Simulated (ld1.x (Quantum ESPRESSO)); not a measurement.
Building the PAW potential for gallium (PBE, scalar-relativistic).

* Element: gallium
* Generator: ld1.x (Quantum ESPRESSO) 7.5
* Type: PAW
* Functional: PBE
* Relativity: scalar-relativistic
* Frozen core: [Ar] 3d10
* Valence charge: 3
* Reference configuration: 4s2 4p0.75 (charge +0.25)
* Partial waves: 4s (bound): rcut 1.50, rcutus 1.75 bohr; 4s channel at 3.5 Ry: rcut 1.50, rcutus 1.75 bohr; 4p (bound): rcut 2.40, rcutus 2.80 bohr; 4p channel at 1.1 Ry: rcut 2.40, rcutus 2.80 bohr; 4d channel at 0.25 Ry: rcut 2.85, rcutus 3.30 bohr
* Local potential: all-electron potential smoothed inside 2.40 bohr (lloc = -1)
* Core correction: a·sin(br)/r model core, default radius (ld1.x builds one for every PAW set, though the input has nlcc=.false.)
* Augmentation charge: PSQ, radius 1.50 bohr

All-electron outer shells of the reference configuration (PBE, scalar-relativistic, ld1.x):

```
shell  level (eV)  outermost node (bohr)  outermost maximum (bohr)
   3d      -20.99                      –                      0.53
   4s      -10.62                   0.81                      1.87
   4p       -4.04                   0.87                      2.47
```

(1) Estimate the cutoffs (Ry, on a coarse ladder) from which the occupation-weighted sum of valence levels, in a spherical-Bessel basis at the reference potential, stays within 10 and 1 mRy of its value at 400 Ry.

(2) Does the potential have ghost states?

(3) Is the overlap operator S = 1 + Σ q|β⟩⟨β| positive definite (Bessel basis up to 400 Ry)?

(4) Which valence shell sets the plane-wave cutoff?

## Answers

(1) 10 Ry and 15 Ry.

(2) No extra level below or beside the all-electron valence levels (s, p, d, f tested).

(3) Yes: its lowest eigenvalue is 0.48 (s channel).

(4) 4s: its level needs 12 Ry to come within 1 mRy, against 8 Ry for 4p.

Its largest configuration-test error is +0.9 meV (4s2 4p0). Test run stopped at test 3 of 7 (negative rho).

The run behind this took 1.2 s of wall time on one thread (processor not recorded).
